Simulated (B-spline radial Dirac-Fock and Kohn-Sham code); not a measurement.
## The free seaborgium atom: differential elastic cross section for electrons at 12 keV

Calculated with a radial B-spline solver, using relativistic (Dirac) partial waves in the static field of the Dirac-Fock atom with Furness-McCarthy exchange, without polarisation or absorption potentials.

Input file task.json (cfg lists n, l and occupation; rrms is the nuclear radius in fm):

```json
{"items": [{
  "Z": 106,
  "q": 0,
  "cfg": [[1, 0, 2], [2, 0, 2], [2, 1, 6], [3, 0, 2], [3, 1, 6], [3, 2, 10], [4, 0, 2], [4, 1, 6], [4, 2, 10], [4, 3, 14], [5, 0, 2], [5, 1, 6], [5, 2, 10], [5, 3, 14], [6, 0, 2], [6, 1, 6], [6, 2, 4], [7, 0, 2]],
  "A": 269,
  "rrms": 5.9666,
  "do": "elastic",
  "energies": [[12000.0, 0]],
  "theta": [0, 10, 20, 30, 40, 50, 60, 70, 80, 90, 100, 110, 120, 130, 140, 150, 160, 170, 180]
}]}
```

Command: `python xray2_run.py task.json out`

| θ (°) | dσ/dΩ (a₀²/sr) | Sherman function |
| --- | --- | --- |
| 0 | 456 | 0.000 |
| 10 | 3.38 | -0.002 |
| 20 | 0.477 | 0.004 |
| 30 | 0.142 | 0.036 |
| 40 | 0.0625 | 0.005 |
| 50 | 0.0353 | -0.099 |
| 60 | 0.0242 | -0.135 |
| 70 | 0.0180 | -0.026 |
| 80 | 0.0132 | 0.171 |
| 90 | 0.00893 | 0.372 |
| 100 | 0.00566 | 0.445 |
| 110 | 0.00405 | 0.135 |
| 120 | 0.00447 | -0.376 |
| 130 | 0.00685 | -0.502 |
| 140 | 0.0106 | -0.407 |
| 150 | 0.0150 | -0.284 |
| 160 | 0.0190 | -0.176 |
| 170 | 0.0218 | -0.084 |
| 180 | 0.0228 | 0.000 |

The total elastic cross section is 3.64 a₀², the first transport cross section 0.180 a₀² and the second, weighted with (3/2) sin²θ, 0.270 a₀². The mean deflection is ⟨1 − cos θ⟩ = 0.0493, and 1.4 % of the collisions scatter beyond 90°.

On this grid of angles the cross section has a minimum near 110°.
